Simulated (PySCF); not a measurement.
Several molecules and their computed UV-vis stick spectra, shuffled. The calculation used TDDFT wB97X-D/def2-SVPD, vertical, gas phase, core orbitals frozen in the response (PySCF). Geometries: GFN2-xTB; one conformer of each isolated species. Triplets are in the Tamm–Dancoff approximation.

A. `O[SiH](O)SC1CC1`
B. `C[C@H]([SiH2]S)C(=O)O`
C. `[SiH2](N)[SiH2][C@H]([SiH3])F`
D. `C[Si@@](F)([SiH3])N[SiH3]`

Lowest singlet levels (six at most, fewer where fewer were computed) with oscillator strengths:

1. 213 nm (f 0.006); 198 nm (f 0.003); 196 nm (f 0.021); 186 nm (f 0.010); 176 nm (f 0.018); 164 nm (f 0.093); T1 5.39 eV
2. 211 nm (f 0.005); 184 nm (f 0.053); 179 nm (f 0.034); 170 nm (f 0.068); 168 nm (f 0.054); 166 nm (f 0.016); T1 5.57 eV
3. 220 nm (f 0.000); 187 nm (f 0.055); 179 nm (f 0.015); 174 nm (f 0.029); 169 nm (f 0.006); 167 nm (f 0.042); T1 5.31 eV
4. 213 nm (f 0.011); 192 nm (f 0.014); 177 nm (f 0.057); 168 nm (f 0.026); 162 nm (f 0.008); 160 nm (f 0.017); T1 5.42 eV

Question: Match each spectrum to its molecule.

Answer: 1 = B, 2 = C, 3 = A, 4 = D.
- A: S1 at 5.63 eV, HOMO→LUMO (58%), HOMO→LUMO+1 (18%), HOMO→LUMO+2 (9%); Löwdin shares by element: HOMO sulfur 65%, carbon 20% or more, silicon 7%; LUMO sulfur 33%, silicon 20%, oxygen 20% or more, hydrogen 11% or more (atoms not listed hold the other 16%); HOMO -8.61 and LUMO 1.57 eV.
- B: S1 at 5.83 eV, HOMO-1→LUMO (69%), HOMO-2→LUMO (13%); Löwdin shares by element: HOMO sulfur 74%, silicon 11%, hydrogen 6% or more; LUMO oxygen 32%, carbon 28% or more, silicon 13% (atoms not listed hold the other 27%); HOMO -9.07 and LUMO 1.35 eV.
- C: S1 at 5.88 eV, HOMO→LUMO (88%); Löwdin shares by element: HOMO nitrogen 48%, silicon 23% or more, hydrogen 10% or more (atoms not listed hold the other 19%); LUMO silicon 46% or more, nitrogen 7%, hydrogen 7% or more (atoms not listed hold the other 40%); HOMO -9.30 and LUMO 1.15 eV.
- D: S1 at 5.82 eV, HOMO→LUMO (95%); Löwdin shares by element: HOMO nitrogen 44%, silicon 20% or more, carbon 9% (atoms not listed hold the other 26%); LUMO silicon 54%, nitrogen 9% (atoms not listed hold the other 37%); HOMO -9.16 and LUMO 1.25 eV.
B and C have S1 within 0.05 eV of each other; their strongest listed levels stand at 7.57 eV (f 0.093) and 7.27 eV (f 0.068).
B and D have S1 within 0.01 eV of each other; their strongest listed levels stand at 7.57 eV (f 0.093) and 7.01 eV (f 0.057).
C and D have S1 within 0.06 eV of each other; their strongest listed levels stand at 7.27 eV (f 0.068) and 7.01 eV (f 0.057).

Time and hardware: 4 timed runs behind this (TDDFT wB97X-D/def2-SVPD; inputs of 15 to 16 atoms) needed 31 to 89 s of wall time each, on one thread of Arm Neoverse N1 or Arm Neoverse V1 (where recorded). Some hosts were shared with other jobs.
